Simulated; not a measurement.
# Reading a saddle point

A first-order saddle point of C₂H₆BClO, closed shell, PBE0-D4/def2-TZVP, with one imaginary mode of 1271i cm⁻¹:

B1  (-0.418, 1.329, 0.583)
C2  (0.604, 0.044, -0.196)
C3  (-0.185, -1.251, -0.282)
O4  (-0.639, 2.303, -0.210)
H5  (0.107, 1.168, -0.637)
Cl6  (-0.851, 0.897, 2.232)
H7  (1.154, 0.212, -1.140)
H8  (1.388, 0.050, 0.564)
H9  (-0.967, -1.183, -1.041)
H10  (-0.660, -1.483, 0.671)
H11  (0.467, -2.086, -0.546)
(Å)

Computed with an electronic-structure code (basis: def2-TZVPP and def2-QZVPP); correlated methods freeze the cores. Extrapolation: Hartree–Fock as exp(−7.88 √X), correlation as X^−2.97.

(1) Which contacts change along the imaginary mode, and what lies on either side? (A judgement: the text doesn't fix the answer.)

(2) Which side is lower, and how far does the saddle lie above each? (An estimate is asked for; the value comes from the calculation.)

T1 diagnostic: at most 0.014.

Answers

(1) The calculation gives: The step is C₂H₆BClO ([CH3][CH2][B]([OH])[Cl]) → C₂H₆ (CC) + BClO, with the molecules in contact on both sides. Shortening one way: C2–H5; lengthening the same way: B1–C2, O4–H5.
```tsv
pair	one side (Å)	saddle (Å)	other side (Å)
C2–H5	2.63	1.31	1.09
B1–C2	1.57	1.82	3.53
O4–H5	0.96	1.42	2.93
```

(2) The calculation gives: The side with B1–C2, O4–H5 short is lower by 0.850 eV; the saddle lies 2.826 eV above it and 1.976 eV above the other (CCSD(T) at an estimated basis limit (MP2 extrapolated from triple and quadruple zeta, plus CCSD(T) − MP2 in triple zeta); electronic energies).

Labels in which every atom is bracketed show which atoms are joined, not bond orders.

For scale, one of the runs: CCSD(T)/def2-TZVPP, 250 basis functions, launched by `dft run in.yaml --threads 4 --pin off --events-out ev --progress --plain --max-ram 9574MiB`. The run took 110 s on 4 CPU threads of an Arm Neoverse V2 (shared host), with 5.5 GiB of host memory at its peak.
